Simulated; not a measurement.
Consider the redistribution: `ClC1C[SiH2]1` + `C[S][Al]([F])[Cl]` → `C[Si@H]1C[C@H]1Cl` + `[F][Al]([SH])[Cl]`.

Isolated molecules relaxed with PBE0-D4/def2-TZVP; ΔE leaves out vibrations. CBS: MP2 limit from def2 TZ/QZ plus the TZ coupled-cluster correction, frozen cores. One conformer a species, not always the lowest.

`ClC1C[SiH2]1`:

Z-matrix (Å, degrees):
```
C
C 1 1.532
Si 1 1.855 2 65.5
Cl 1 1.761 2 117.2 3 -115.3
H 1 1.084 2 115.4 3 112.3
H 2 1.085 1 116.2 3 -115.7
H 2 1.086 1 115.0 3 109.0
H 3 1.475 1 118.2 2 -103.8
H 3 1.478 1 119.0 2 106.6
```

`C[S][Al]([F])[Cl]`:

Z-matrix (Å, degrees):
```
C
S 1 1.828
H 1 1.089 2 108.2
H 1 1.088 2 112.0 3 120.7
H 1 1.089 2 108.2 3 -118.6
Al 2 2.145 1 101.2 3 -120.8
Cl 6 2.075 2 121.4 1 -180.0
F 6 1.644 2 119.5 1 -0.0
```

`C[Si@H]1C[C@H]1Cl`:

Cartesian coordinates in Å:
```
C 1.051 -1.515 0.184
Si 0.307 0.104 0.701
C -0.100 1.376 -0.581
C -1.319 0.626 -0.019
Cl -2.211 -0.401 -1.146
H 0.802 -2.302 0.899
H 2.139 -1.448 0.113
H 0.654 -1.801 -0.793
H 0.610 0.556 2.078
H 0.149 1.132 -1.609
H -0.070 2.444 -0.386
H -2.011 1.229 0.558
```

`[F][Al]([SH])[Cl]`:

Cartesian coordinates in Å:
```
F 1.794 0.490 1.138
Al 0.470 0.307 0.192
S -0.665 -1.517 0.362
Cl -0.056 1.828 -1.119
H -1.542 -1.108 -0.573
```

| species | CCSD/CBS(def2) energy (Eh) |
| --- | --- |
| `ClC1C[SiH2]1` | -827.88930 |
| `C[S][Al]([F])[Cl]` | -1239.37905 |
| `C[Si@H]1C[C@H]1Cl` | -867.16071 |
| `[F][Al]([SH])[Cl]` | -1200.13349 |

(1) Work out ΔE.

Largest T1 diagnostic among the species: 0.011.

## Answers

(1) ΔE = (-867.16071) + (-1200.13349) − (-827.88930) − (-1239.37905) = -0.02585 Eh = -16.2 kcal/mol. CCSD(T)/CBS gives -16.1 kcal/mol.

In def2-TZVPP, CCSD(T) changes the Hartree–Fock value by −1.0 kcal/mol (the triples alone add +0.2 kcal/mol) and MP2 changes it by −1.5 kcal/mol.

Wall times of runs on species here (5 to 12 atoms): PBE0-D4/def2-TZVPP single point (4 runs), 2.1 to 15 s each; PBE0-D4/def2-TZVP relaxation (4 runs), 15 s to 4.9 min each; CCSD(T)/def2-TZVPP single point (4 runs), 24 s to 3.3 min each; PBE0-D4/def2-TZVP vibrational analysis (3 runs), 66 s to 2.6 min each. They ran on 2 to 4 threads of Arm Neoverse V1 or Intel Xeon 6975P-C (where recorded). Some hosts were shared with other jobs. The program was a development build.
